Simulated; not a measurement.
Species: the praseodymium ion Pr+. Configuration: [Xe] 4f3 6s1.

Method: Dirac Kohn-Sham, LDA (Slater exchange, VWN5 correlation), spin-unpolarised, spherical densities, finite nucleus; open shells are shared between the two j in proportion to 2j + 1; Fermi nuclear charge, rms radius 4.8919 fm; computed with a radial shooting solver on a logarithmic mesh with Libxc functionals.

Energy parts (eV):
| part | energy |
|---|---|
| total | -251303.02 |
| kinetic | 270205.70 |
| electron-nucleus | -613028.34 |
| Hartree | 97227.02 |
| exchange-correlation | -5707.40 |

Orbitals (lengths in bohr, moments of r in powers of bohr; <r^-3> diverges for s and p1/2; r(90%) holds 90 % of the orbital's charge):
orbital     occ.  eigenvalue (eV)  r(90%)   <1/r>  <r^-3>
1s1/2          2        -41738.11  0.0435   64.63       -
2s1/2          2        -6717.919   0.159   15.27       -
2p1/2          2        -6352.690   0.142   15.26       -
2p3/2          4        -5871.063   0.150   13.77    7504
3s1/2          2        -1453.383   0.400   5.518       -
3p1/2          2        -1297.612   0.394   5.436       -
3p3/2          4        -1202.240   0.411   5.062    1527
3d3/2          4        -929.2422   0.384   4.933   251.8
3d5/2          6        -908.6625   0.389   4.838   228.2
4s1/2          2        -293.1311   0.896   2.293       -
4p1/2          2        -234.8369   0.933   2.189       -
4p3/2          4        -214.1702   0.974   2.063   331.5
4d3/2          4        -118.2661    1.09   1.842   45.30
4d5/2          6        -114.6429    1.10   1.811   40.59
5s1/2          2         -45.0162    2.17  0.8840       -
5p1/2          2         -29.4346    2.50  0.7744       -
5p3/2          4         -26.5933    2.63  0.7295   45.03
6s1/2          1          -8.3244    5.81  0.3133       -
4f5/2    1.28571          -7.4914    2.07   1.195   4.378
4f7/2    1.71429          -7.1461    2.12   1.180   4.228

The highest occupied level is 4f7/2 at -7.146 eV. Summed over all electrons, <r^2> = 61.77 bohr^2, which gives a Langevin (diamagnetic) susceptibility term of -48.9 x 10^-6 cm^3/mol. The electron density at the nucleus is 4.152e+05 e/bohr^3. The density falls to 0.001 e/bohr^3 at r = 4.63 bohr. For comparison, the ionisation energy in NIST's Atomic Spectra Database is 10.63 eV (semi-empirical). In exact Kohn-Sham theory the highest level is minus the ionisation energy, but local and semilocal functionals leave it too shallow, through self-interaction and a potential that decays too fast; potentials with the right tail come closer.

Beside tabulated values, note that spin-unpolarised runs miss the spin-polarisation part of the exchange energy of open shells.

Time and hardware: the calculation behind this took 0.17 s (wall time) on one thread (processor not recorded).
